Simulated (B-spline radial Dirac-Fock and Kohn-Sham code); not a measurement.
Internal conversion coefficients of Ac at 1000 keV

Z = 89 (actinium), transition energy 1000 keV. Method: a Dirac-Hartree-Slater potential of the neutral atom with a Latter tail (no hole, which puts coefficients of high multipoles low close above an edge), finite nucleus with surface currents. Computed with a radial atomic solver. Subshells that would emit electrons below 1 keV are left out.

Input file task.json (cfg lists n, l and occupation; rrms is the nuclear radius in fm):

```json
{"items": [{
  "Z": 89,
  "q": 0,
  "cfg": [[1, 0, 2], [2, 0, 2], [2, 1, 6], [3, 0, 2], [3, 1, 6], [3, 2, 10], [4, 0, 2], [4, 1, 6], [4, 2, 10], [4, 3, 14], [5, 0, 2], [5, 1, 6], [5, 2, 10], [6, 0, 2], [6, 1, 6], [6, 2, 1], [7, 0, 2]],
  "A": 227,
  "rrms": 5.6697,
  "do": "conversion",
  "gamma": [1000],
  "edges": {"K": 106755.0, "L1": 19840.0, "L2": 19083.0, "L3": 15871.0, "M1": 5002.0, "M2": 4656.0, "M3": 3909.0, "M4": 3370.0, "M5": 3219.0, "N1": 1269.0, "N2": 1080.0, "N3": 890.0, "N4": 675.0, "N5": 639.0, "N6": 319.0, "N7": 319.0, "O1": 272.0, "O2": 215.0, "O3": 167.0, "O4": 80.0, "O5": 80.0}
}]}
```

Run with: `python xray2_run.py task.json out`

| subshell | electron energy (keV) | E3 | E5 | M1 | M2 | M5 |
| --- | --- | --- | --- | --- | --- | --- |
| K | 893.25 | 0.0160 | 0.0579 | 0.0251 | 0.0574 | 0.290 |
| L1 | 980.16 | 0.00297 | 0.0150 | 0.00407 | 0.0103 | 0.0760 |
| L2 | 980.92 | 0.00214 | 0.0207 | 0.000451 | 0.00148 | 0.0228 |
| L3 | 984.13 | 0.000274 | 0.00230 | 2.15e-05 | 0.000143 | 0.0164 |
| M1 | 995.00 | 0.000722 | 0.00387 | 0.000962 | 0.00248 | 0.0195 |
| M2 | 995.34 | 0.000580 | 0.00576 | 0.000120 | 0.000399 | 0.00635 |
| M3 | 996.09 | 7.76e-05 | 0.000669 | 5.93e-06 | 4.05e-05 | 0.00496 |
| M4 | 996.63 | 9.38e-07 | 4.75e-05 | 5.51e-08 | 5.38e-07 | 0.000114 |
| M5 | 996.78 | 4.97e-07 | 8.69e-06 | 6.77e-08 | 1.31e-07 | 3.33e-05 |
| total |  | 0.0232 | 0.110 | 0.0311 | 0.0733 | 0.447 |

Problem. For a pure M5 transition, what fraction of decays emits a photon?

Solution. 1/(1 + α) = 0.691 with the total α = 0.447; the total includes the outer subshells that are not listed.
